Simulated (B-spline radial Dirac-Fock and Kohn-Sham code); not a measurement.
Muonic X-ray lines of ²¹⁰Fr

Nucleus: ²¹⁰Fr, Fermi distribution (skin thickness 2.3 fm), rms radius 5.5818 fm (measured, Angeli and Marinova 2013).

Model: the Dirac equation of a negative muon with reduced mass in the field of a spherical finite nucleus, with the Uehling potential to all orders; nuclear polarisation, deformation, hyperfine structure, self-energy, higher-order vacuum polarisation, relativistic recoil and electron screening are left out. Program: a radial atomic solver.

```tsv
transition	energy (keV)	point nucleus, no QED (keV)
2p3/2 → 1s1/2	6305	18550
2p1/2 → 1s1/2	6093	17830
3p3/2 → 1s1/2	9134	21560
3d5/2 → 2p3/2	2773	3070
3d3/2 → 2p1/2	2931	3735
4f7/2 → 3d5/2	1058	1053
4f5/2 → 3d3/2	1100	1099
5g9/2 → 4f7/2	486.3	483.9
6h11/2 → 5g9/2	262.9	261.9
```

The 2p fine-structure splitting is 211.9 keV, and 2s lies 1408 keV above 2p1/2.

Values without a named source are computed, but for edge energies of neutral atoms, which are taken from tables.
